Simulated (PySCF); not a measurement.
**A parent and its derivatives**

Computed, not measured: TDDFT PBE0/def2-SVPD, vertical, gas phase, core orbitals frozen in the response, def2 core potentials past Kr in PySCF. Geometries: PBE0-D3(BJ)/def2-SVP; one conformer of each isolated species. Triplets are in the Tamm–Dancoff approximation. Atoms past krypton carry core potentials; spin–orbit coupling is left out.

Parent: `CC1=CC(C)=[O]->[In]([CH3])([CH3])[O]1` (InMe2(acac)), with lowest singlet excitation energy 4.48 eV, HOMO energy -6.59 eV, S1–T1 gap 1.37 eV, lowest triplet energy 3.12 eV, LUMO energy -1.31 eV, HOMO–LUMO gap 5.28 eV. Its spectrum: 277 nm (f 0.002); 274 nm (f 0.130); 233 nm (f 0.130 summed over 2 states); 221 nm (f 0.025); 202 nm (f 0.000).

(1) How do these changes move the values? chelate: acac to amdMe (`CC1[N](C)[In]([CH3])([CH3])<-[N]=1C`); chelate: acac to trop (`[CH3][In]1([CH3])[O]c2cccccc2=[O]->1`); chelate: acac to acnac (`CC1=CC(C)=[NH]->[In]([CH3])([CH3])[O]1`); chelate: acac to nacnacH (`[CH3][In]1([CH3])[NH]C=CC=[NH]->1`); chelate: acac to sacsac (`CC1=CC(C)=[S]->[In]([CH3])([CH3])[S]1`).

Answers

(1) 

```json
{"change": "chelate: acac to amdMe", "SMILES": "CC1[N](C)[In]([CH3])([CH3])<-[N]=1C", "Δ S1 (eV)": "+0.33", "Δ HOMO (eV)": "+0.79", "Δ S1−T1 (eV)": "-0.47", "Δ T1 (eV)": "+0.80", "Δ LUMO (eV)": "+1.28", "Δ gap (eV)": "+0.49"}
{"change": "chelate: acac to trop", "SMILES": "[CH3][In]1([CH3])[O]c2cccccc2=[O]->1", "Δ S1 (eV)": "-0.78", "Δ HOMO (eV)": "+0.36", "Δ S1−T1 (eV)": "-0.10", "Δ T1 (eV)": "-0.69", "Δ LUMO (eV)": "-0.54", "Δ gap (eV)": "-0.90"}
{"change": "chelate: acac to acnac", "SMILES": "CC1=CC(C)=[NH]->[In]([CH3])([CH3])[O]1", "Δ S1 (eV)": "-0.19", "Δ HOMO (eV)": "+0.46", "Δ S1−T1 (eV)": "-0.01", "Δ T1 (eV)": "-0.18", "Δ LUMO (eV)": "+0.21", "Δ gap (eV)": "-0.25"}
{"change": "chelate: acac to nacnacH", "SMILES": "[CH3][In]1([CH3])[NH]C=CC=[NH]->1", "Δ S1 (eV)": "-0.38", "Δ HOMO (eV)": "+0.75", "Δ S1−T1 (eV)": "+0.07", "Δ T1 (eV)": "-0.45", "Δ LUMO (eV)": "+0.26", "Δ gap (eV)": "-0.49"}
{"change": "chelate: acac to sacsac", "SMILES": "CC1=CC(C)=[S]->[In]([CH3])([CH3])[S]1", "Δ S1 (eV)": "-1.63", "Δ HOMO (eV)": "+0.12", "Δ S1−T1 (eV)": "-0.50", "Δ T1 (eV)": "-1.12", "Δ LUMO (eV)": "-1.42", "Δ gap (eV)": "-1.54"}
```

S1 falls most with chelate: acac to sacsac (-1.63 eV), and it rises most with chelate: acac to amdMe (+0.33 eV). S1 is simply the lowest singlet of each species and needn't be the same kind of state throughout. Over these 5 changes the shifts of S1 and of the HOMO–LUMO gap correlate with r = 0.99.

Timing: 6 timed runs behind this (TDDFT PBE0/def2-SVPD; inputs of 19 to 24 atoms) took 62 s to 3.6 min of wall time each (median 2.3 min), on 1 to 2 threads of various AMD EPYC, Arm Neoverse and Intel Xeon processors. The hosts were shared with other jobs.
